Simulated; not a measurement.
Species: Hs12+. Configuration: [Rn] 5f10. Calculated with a radial shooting solver on a logarithmic mesh with Libxc functionals: Dirac Kohn-Sham, LB94 model potential, spin-unpolarised, spherical densities, finite nucleus; open shells fill j = l - 1/2 first; Fermi nuclear charge, rms radius 5.97 fm (estimated from 0.836 A^(1/3) + 0.57 fm).

Spin-orbit splittings of the eigenvalues, e(l+1/2) - e(l-1/2), with zeta = 2 splitting/(2l+1) and mean radii in bohr:

| shell | occ. | splitting (eV) | zeta (eV) | <r> j=l-1/2 | <r> j=l+1/2 |
|---|---|---|---|---|---|
| 2p | 6 | 8895 | 5930 | 0.03377 | 0.04647 |
| 3p | 6 | 2131 | 1420 | 0.1054 | 0.1280 |
| 3d | 10 | 380.6 | 152.3 | 0.1093 | 0.1156 |
| 4p | 6 | 596.2 | 397.4 | 0.2401 | 0.2818 |
| 4d | 10 | 100.1 | 40.04 | 0.2737 | 0.2850 |
| 4f | 14 | 29.13 | 8.324 | 0.2646 | 0.2699 |
| 5p | 6 | 169.6 | 113.1 | 0.4936 | 0.5766 |
| 5d | 10 | 24.86 | 9.946 | 0.6118 | 0.6364 |
| 5f | 10 | 5.277 | 1.508 | 0.7332 | 0.7472 |
| 6p | 6 | 41.74 | 27.82 | 1.016 | 1.177 |

Run time: the run behind this took 0.15 s on one thread (processor not recorded).
